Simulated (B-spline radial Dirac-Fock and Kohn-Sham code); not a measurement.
These are calculated numbers from a radial B-spline solver; the model is Dirac-Fock energy differences between relaxed states, corrected for Breit and QED terms. Correlation energy is missing from these numbers.

**Question.** Identify the element and charge state from the binding energies below (tabulated ground configuration; the least bound level is included).

| level | binding energy (eV) |
| --- | --- |
| K | 84914.0 |
| L1 | 18429.9 |
| L2 | 17836.2 |
| L3 | 15996.0 |
| M2 | 6774.3 |
| M3 | 6311.1 |
| M4,5 | 5936.9 |

**Answer.** Au⁵⁸⁺: Z = 79 with 21 electrons, [Ar] 3d3. The hydrogen-like estimate √(E/Ry) = 79.0 for the K level lies 0.0 above Z (screening lowers it, relativity raises it); the outermost level, at 5936.9 eV, fixes the charge.

**Question.** Identify the element and charge state from the binding energies below (tabulated ground configuration; the least bound level is included).

| level | binding energy (eV) |
| --- | --- |
| K | 139242.1 |
| L2 | 26713.7 |
| M2 | 7404.4 |
| M5 | 5207.2 |
| N4 | 1837.4 |
| O3 | 985.8 |
| O4,5 | 848.5 |

**Answer.** Es²⁹⁺: Z = 99 with 70 electrons, [Xe] 4f14 5d2. The hydrogen-like estimate √(E/Ry) = 101.2 for the K level lies 2.2 above Z (screening lowers it, relativity raises it); the outermost level, at 848.5 eV, fixes the charge.

**Question.** An atom or ion in its tabulated ground configuration has these computed binding energies (the last is its least bound level). Which is it?

| level | binding energy (eV) |
| --- | --- |
| 1s | 61270.2 |
| 2s | 13379.6 |
| 2p1/2 | 12924.0 |
| 3s | 5269.1 |
| 3p | 4943.7 |

**Answer.** Er⁵²⁺: Z = 68 with 16 electrons, [Ne] 3s2 3p4. The hydrogen-like estimate √(E/Ry) = 67.1 for the K level lies 0.9 below Z (screening lowers it, relativity raises it); the outermost level, at 4943.7 eV, fixes the charge.

**Question.** An atom or ion in its tabulated ground configuration has these computed binding energies (the last is its least bound level). Which is it?

```csv
level,binding energy (eV)
K,109810.1
L3,16465.7
M2,5001.9
M4,3657.4
N4,881.5
O3,346.5
P1,181.5
```

**Answer.** Th¹¹⁺: Z = 90 with 79 electrons, [Xe] 4f14 5d10 6s1. The hydrogen-like estimate √(E/Ry) = 89.8 for the K level lies 0.2 below Z (screening lowers it, relativity raises it); the outermost level, at 181.5 eV, fixes the charge.

**Question.** An atom or ion in its tabulated ground configuration has these computed binding energies (the last is its least bound level). Which is it?

| level | binding energy (eV) |
| --- | --- |
| 1s | 178636.5 |
| 2s | 45013.7 |
| 2p | 38896.6 |

**Answer.** Sg⁹⁹⁺: Z = 106 with 7 electrons, [He] 2s2 2p3. The hydrogen-like estimate √(E/Ry) = 114.6 for the K level lies 8.6 above Z (screening lowers it, relativity raises it); the outermost level, at 38896.6 eV, fixes the charge.
